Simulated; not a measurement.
Polarisability of the dubnium ion Db2+, [Rn] 5f14 6d2 7s1, at imaginary frequency. Method: non-relativistic Kohn-Sham, LDA (Slater exchange, Perdew-Wang correlation), spin-polarised, spherical densities, point nucleus; open shells are filled with parallel spins first (spin-orbit coupling, left out, can overturn this in heavy ions); relativity is left out, which matters for an element this heavy; computed with a radial shooting solver on a logarithmic mesh with Libxc functionals. Response by self-consistent Sternheimer equations with the Hartree and adiabatic LDA kernel.

| w (hartree) | alpha1(iw) (bohr^3) |
|---|---|
| 0.00266 | 40.27 |
| 0.0143 | 40.07 |
| 0.0360 | 39.00 |
| 0.0697 | 35.98 |
| 0.118 | 30.41 |
| 0.186 | 23.41 |
| 0.280 | 16.96 |
| 0.413 | 12.06 |
| 0.605 | 8.552 |
| 0.892 | 5.969 |
| 1.35 | 3.961 |
| 2.12 | 2.391 |
| 3.59 | 1.251 |
| 6.94 | 0.5080 |
| 17.5 | 0.1195 |

Static values: alpha1 = 40.27 bohr^3 (5.968 angstrom^3; uncoupled 62.80). C6 = 317.3, triple-dipole C9 = 8342 atomic units. One-pole (London) frequency 4 C6 / (3 alpha1^2) = 0.261 hartree, against 0.643 for minus the highest occupied eigenvalue. The dipole shielding factor is 0.981, as the force sum rule N/Z = 0.981 demands.

Cost: the calculation behind this needed 2.6 s (wall time) on one thread (processor not recorded).
